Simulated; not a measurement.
Th V, configuration [Rn]. Calculated with a radial shooting solver on a logarithmic mesh with Libxc functionals: scalar-relativistic Kohn-Sham, PW91, spin-polarised, spherical densities, point nucleus.

Unscreened Slater integrals over Kohn-Sham orbitals (eV). They are taken over the spin-up orbitals. Empty in this configuration: 5f.

| integral | value |
|---|---|
| F0(6p,6p) | 13.524 |
| F2(6p,6p) | 7.4598 |
| F0(6p,6s) | 14.597 |
| G1(6p,6s) | 9.2595 |
| F0(6p,5d) | 16.354 |
| F2(6p,5d) | 5.6484 |
| G1(6p,5d) | 1.7485 |
| G3(6p,5d) | 1.6633 |
| F0(6p,5p) | 16.739 |
| F2(6p,5p) | 4.8434 |
| G0(6p,5p) | 0.84792 |
| G2(6p,5p) | 1.1711 |
| F0(6p,5f) | 14.709 |
| F2(6p,5f) | 7.0150 |
| G2(6p,5f) | 5.1301 |
| G4(6p,5f) | 3.7498 |
| F0(6s,6s) | 16.131 |
| F0(6s,5d) | 18.899 |
| G2(6s,5d) | 3.4009 |
| F0(6s,5p) | 19.475 |
| G1(6s,5p) | 1.7309 |
| F0(6s,5f) | 16.414 |
| G3(6s,5f) | 5.6818 |
| F0(5d,5d) | 26.376 |
| F2(5d,5d) | 14.004 |
| F4(5d,5d) | 9.5277 |
| F0(5d,5p) | 28.409 |
| F2(5d,5p) | 14.837 |
| G1(5d,5p) | 18.459 |
| G3(5d,5p) | 11.636 |
| F0(5d,5f) | 20.173 |
| F2(5d,5f) | 9.2629 |
| F4(5d,5f) | 5.8535 |
| G1(5d,5f) | 10.662 |
| G3(5d,5f) | 6.5560 |
| G5(5d,5f) | 4.6639 |
| F0(5p,5p) | 31.135 |
| F2(5p,5p) | 16.825 |
| F0(5p,5f) | 20.992 |
| F2(5p,5f) | 8.6250 |
| G2(5p,5f) | 6.4859 |
| G4(5p,5f) | 4.4055 |
| F0(5f,5f) | 16.958 |
| F2(5f,5f) | 8.4838 |
| F4(5f,5f) | 5.5187 |
| F6(5f,5f) | 4.0390 |

Cost: the calculation behind this took 0.35 s of wall time on one thread (processor not recorded).
